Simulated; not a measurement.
Calculated with an electronic-structure code (gas phase, PBE0-D4/def2-TZVP geometries, no zero-point term in ΔE). CCSD(T)/CBS adds triple-zeta CCSD(T) − MP2 to the extrapolated MP2 energy (def2 sets, frozen cores). Double bonds are as drawn, so ΔE can hold a change between cis and trans. DFT in def2-TZVPP. For Ge outer-core shells are correlated without core-valence functions, which leaves a few kJ/mol of doubt a bond. Scalar relativity is left out up to krypton. One conformer a species, not always the lowest.

Consider the formal exchange of groups at a Ge–C bond: `C/C(F)=[CH]/[GeH3]` + `C=C(O)S` → `O/C(S)=[CH]\[GeH3]` + `C=C(C)F`.

`C/C(F)=[CH]/[GeH3]`:

```xyz
12

C     0.627    0.035    2.035
C    -0.055    0.102    0.722
F    -1.330    0.529    0.851
C     0.407   -0.188   -0.484
Ge   -0.659   -0.032   -2.093
H     0.630    1.021    2.509
H     1.654   -0.308    1.919
H     0.094   -0.648    2.702
H     1.434   -0.527   -0.547
H     0.215   -0.454   -3.285
H    -1.126    1.417   -2.302
H    -1.891   -0.947   -2.025
```

`C=C(O)S`:

Cartesian coordinates in Å:
```
C -0.981 -0.828 -0.275
C 0.057 -0.021 -0.092
O 1.327 -0.422 -0.344
S -0.151 1.655 0.430
H -0.835 -1.805 -0.717
H -1.971 -0.523 0.025
H 1.868 0.357 -0.509
H 0.687 1.587 1.482
```

`O/C(S)=[CH]\[GeH3]`:

Cartesian coordinates in Å:
```
O 0.570 1.599 -0.352
C 0.262 0.812 0.697
S 0.548 1.620 2.231
C -0.176 -0.452 0.643
Ge -0.399 -1.459 -0.979
H 0.376 1.116 -1.168
H 0.603 2.856 1.711
H -0.412 -0.933 1.584
H 0.549 -2.668 -1.043
H -0.076 -0.539 -2.183
H -1.846 -1.953 -1.141
```

`C=C(C)F`:

Cartesian coordinates in Å:
```
C -0.234 -0.193 1.378
C -0.019 -0.469 0.104
C 0.176 0.467 -1.027
F 0.043 -1.755 -0.292
H -0.360 -0.984 2.104
H -0.286 0.835 1.706
H 1.149 0.296 -1.496
H -0.590 0.304 -1.790
H 0.123 1.499 -0.686
```

| level | ΔE (kJ/mol) | difference from CCSD(T)/CBS |
| --- | --- | --- |
| LDA (SPW92) | -8.6 | -5.6 |
| PBE-D4 | -4.6 | -1.6 |
| r2SCAN-D4 | -4.9 | -1.9 |
| PBE-QIDH | -5.3 | -2.3 |
| PBE0 | -4.3 | -1.3 |
| CCSD/def2-SVP | -0.3 | 2.7 |
| HF/def2-TZVPP | -0.5 | 2.5 |
| MP2/def2-TZVPP | -4.6 | -1.6 |
| CCSD(T)/def2-TZVPP | -2.6 | 0.4 |
| SCS-MP2/def2-QZVPP | -2.5 | 0.5 |
| CCSD(T)/CBS | -3.0 | 0 |

Largest T1 diagnostic among the species: 0.013.

Leaving LDA and LC-ωPBE aside and taking each functional with its dispersion term where it has one, the values, not all of them listed here, spread over 3.2 kJ/mol, from PBE-QIDH to ωB97M-V. LDA lies −5.0 kJ/mol from PBE without D4.

CCSD(T)/CBS has its own doubt, a few kJ/mol and more with outer-core shells, so smaller differences from it don't rank the levels.

Wall-clock times of runs on species here (8 to 12 atoms): PBE-D4/def2-TZVPP single point (4 runs), 1.3 to 3.1 s each; PBE0-D4/def2-TZVPP single point (4 runs), 1.4 to 4.2 s each; CCSD(T)/def2-SVP single point (4 runs), 1.6 to 15 s each; wB97M-V/def2-TZVPP single point (4 runs), 5.5 to 15 s each; PBE0-D4/def2-TZVP relaxation (4 runs), 11 s to 2.2 min each; CCSD(T)/def2-TZVPP single point (4 runs), 37 s to 6.5 min each. They ran on 2 to 4 threads of Arm Neoverse V1 (where recorded). Some hosts were shared, and the program was a development build.
